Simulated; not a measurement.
Species: Np XLI. Configuration: [Kr] 4d10 4f7.

All-electron calculation, scalar-relativistic Kohn-Sham, PBE, spin-unpolarised, spherical densities, point nucleus. Program: a radial shooting solver on a logarithmic mesh with Libxc functionals.

Energy parts (eV):
| part | energy |
|---|---|
| total | -757797.29 |
| kinetic | 900921.60 |
| electron-nucleus | -1839954.94 |
| Hartree | 192598.01 |
| exchange-correlation | -11361.97 |

Orbitals (lengths in bohr, moments of r in powers of bohr; <r^-3> diverges for s and p1/2; r(90%) holds 90 % of the orbital's charge):
| orbital | occ. | eigenvalue (eV) | <r^4> | r(90%) | <r^-3> |
|---|---|---|---|---|---|
| 1s | 2 | -120802.8 | 1.840e-07 | 0.0249 | - |
| 2s | 2 | -23949.14 | 0.00002507 | 0.0880 | - |
| 2p | 6 | -20075.35 | 0.00002313 | 0.0862 | 49810 |
| 3s | 2 | -7211.305 | 0.0008699 | 0.213 | - |
| 3p | 6 | -6136.730 | 0.001041 | 0.223 | 12250 |
| 3d | 10 | -5231.587 | 0.0007972 | 0.210 | 1347 |
| 4s | 2 | -2883.555 | 0.01526 | 0.433 | - |
| 4p | 6 | -2515.315 | 0.02007 | 0.464 | 3594 |
| 4d | 10 | -2162.753 | 0.02246 | 0.480 | 376.7 |
| 4f | 7 | -1812.516 | 0.01904 | 0.464 | 90.63 |
| 5s | 0 | -1514.157 | 0.1571 | 0.769 | - |
| 5p | 0 | -1364.197 | 0.2058 | 0.824 | 1355 |

The highest occupied level is 4f at -1812.5 eV. The density falls to 0.001 e/bohr^3 at r = 0.98 bohr. For comparison, the ionisation energy in NIST's Atomic Spectra Database is 1820 eV (theoretical). In exact Kohn-Sham theory the highest level is minus the ionisation energy; the functional's error, spin-orbit coupling or QED terms that a run lacks, the filling of open shells and the uncertainty of a tabulated value can all part the two.

Beside tabulated values, note that spin-unpolarised runs miss the spin-polarisation part of the exchange energy of open shells, and scalar-relativistic runs lack spin-orbit coupling.

Timing: the run behind this took 0.12 s of wall time on one thread (processor not recorded).
